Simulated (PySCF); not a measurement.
Isomers of C4H2F3NO. Computed with PBE0-D3(BJ)/def2-SVP geometry optimisation, gas phase (PySCF). One conformer each; no zero-point energy, no entropy. No frequencies were run at this level. Point groups hold within 0.08 Å.

Task: Rank from lowest to highest electronic energy at this level (kcal/mol).
A. `[N:1]#[C:2][CH2:3][C:4](=[O:5])[C:6]([F:7])([F:8])[F:9]` with C2–C3–C4–O5 132°
B. `[N:1]#[C:2]/[CH:3]=[C:4](\[F:5])[O:6][CH:7]([F:8])[F:9]` with C3–C4–O6–C7 -154°, C4–O6–C7–F8 -170°

Result: A (0.0), B (11.8).

As drawn, the lower has a C=O bond, which the higher lacks; the higher has a C=C bond outside aromatic rings, which the lower lacks.

```csv
SMILES,E (Eh),E rel (kcal/mol),dipole (D),point group,"A, B, C (MHz)"
N#CCC(=O)C(F)(F)F,-582.07048,0.0,2.88,C1,"2508, 1363, 1097"
N#C/C=C(\F)OC(F)F,-582.05163,11.8,3.66,C1,"5229, 743.8, 722.9"
```

Timing: of two timed runs behind this (PBE0-D3(BJ)/def2-SVP geometry optimisation; inputs of 11 atoms), the shorter took 65 s of wall time and the longer 2 min, on one thread of Arm Neoverse N1 (where recorded). Some hosts were shared with other jobs, which can slow a run.
